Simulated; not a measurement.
Reactions of C2H6Cl2InN (`C[N](C)[In]([Cl])[Cl]`).

Calculated with an electronic-structure code (gas phase, PBE0-D4/def2-TZVP geometries, no zero-point term in ΔE). CCSD(T)/CBS adds triple-zeta CCSD(T) − MP2 to the extrapolated MP2 energy (def2 sets, frozen cores). This one scheme is used for every species, atoms too. DFT in def2-TZVPP. No spin–orbit coupling; open shells (•) take unrestricted orbitals. def2 core potentials past Kr. Bonds to I, In, Se are less sure, by a few kJ/mol each and by 10 to 20 or more in all where they break to atoms, as the def2 sets lack core-valence functions. Scalar relativity is left out up to krypton. One conformer a species, not always the lowest.

```tsv
reaction	r2SCAN-D4 (eV)	B2PLYP (eV)
`C[N](C)[In]([Cl])[Cl]` + `CCNC(C)(C)C` → `CC(C)NC(C)(C)C` + `C[NH][In]([Cl])[Cl]`	-0.33	-0.31
`C[N](C)[In]([Cl])[Cl]` + H• → `[CH2][N](C)[In]([Cl])[Cl]`• + H₂	-1.65	-1.63
`C[N](C)[In]([Cl])[Cl]` + `S[SiH2]S` → `[SH][In]([Cl])[Cl]` + `CN(C)[SiH2]S`	-0.86	-0.86
`C[N](C)[In]([Cl])[Cl]` + H₂Se → `[Cl][In]([Cl])[SeH]` + dimethylamine	-1.09	-1.07
`C[N](C)[In]([Cl])[Cl]` + `[Cl][InH][SeH]` → `C[Se][InH][Cl]` + `C[NH][In]([Cl])[Cl]`	-0.20	-0.20
`C[N](C)[In]([Cl])[Cl]` + `C=C(S)S` → `C[N](C)[In]([SH])[Cl]` + `C=C(S)Cl`	0.43	0.44
`C[N](C)[In]([Cl])[Cl]` + HI → `[Cl][In]([Cl])[I]` + dimethylamine	-1.36	-1.35
`C[N](C)[In]([Cl])[Cl]` + `[CH3]`• → `[CH2][N](C)[In]([Cl])[Cl]`• + CH₄	-1.66	-1.74
`C[N](C)[In]([Cl])[Cl]` + `[OH]`• → `[CH2][N](C)[In]([Cl])[Cl]`• + H₂O	-2.23	-2.25
`C[N](C)[In]([Cl])[Cl]` + `OBCO` → `C[N](C)[In]([OH])[Cl]` + `OCBCl`	1.38	1.40
```

Give the CCSD(T)/CBS values in the same order. (Best estimate.)

The calculation gave: -0.33, -1.53, -0.78, -1.00, -0.20, 0.44, -1.31, -1.66, -2.25, 1.37 eV.

Largest T1 diagnostic: 0.015, for `[CH2][N](C)[In]([Cl])[Cl]`•.

Wall times of runs on species here (2 to 25 atoms): PBE0-D4/def2-TZVPP single point (26 runs), 0.05 to 9 s each on 2 to 6 threads, plus one NVIDIA H100 GPU for 6 of the runs; PBE0-D4/def2-TZVP vibrational analysis (21 runs), 0.15 s to 2.7 min each on 2 to 4 threads, plus one NVIDIA H100 GPU for 2 of the runs. They ran on various AMD EPYC and Arm Neoverse processors (where recorded). Some hosts and some GPUs were shared with other jobs. The program was a development build.
